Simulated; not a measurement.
Coupled-cluster diagnostics for the cluster CoSi₆.

Geometry of the doublet (r2SCAN-D4/def2-SVP):

Cartesian coordinates in Å:
```
Co -0.128 -1.155 -1.804
Si -1.741 -1.800 -0.380
Si -0.681 2.743 0.039
Si 2.364 -0.388 1.435
Si 0.389 -1.175 0.503
Si 0.914 1.245 0.710
Si -1.117 0.531 -0.504
```

Correlated methods freeze 35 core orbitals; core or outer-core shells of Co are correlated, in sets that lack core-valence functions. No other spin state of charge 0 was run. The geometry of the doublet was relaxed on an unsound state (⟨S²⟩ 1.77, where a pure state has 0.75). Another isomer (quartet) lies 1.62 eV lower at PBE0-D4/def2-TZVP; other spin states weren't run for this one.

(1) Estimate the CCSD(T) correlation energy, the shares of MP2 and (T), T1 and the reference's ⟨S²⟩ for: charge 0, doublet, own geometry in def2-SVP; and the rough time on 4 threads of Arm Neoverse V1 on a shared host.

## Answers

(1) 
```
                          state     basis  correlation (eV)  MP2 share (%)  (T) share (%)     T1  ⟨S²⟩ (pure)  wall time                        remarks
charge 0, doublet, own geometry  def2-SVP           -27.406           92.5            7.2  0.045  1.98 (0.75)    1.8 min  spin-contaminated (⟨S²⟩ 1.98)
```
Customary marks for T1 are 0.02 (closed shells), 0.045 (open shells) and about 0.05 (3d metals). T1 exceeds 0.02 in 1 of 1 rows and 0.045 in 1; the higher it lies, the less the single-reference result can be trusted.
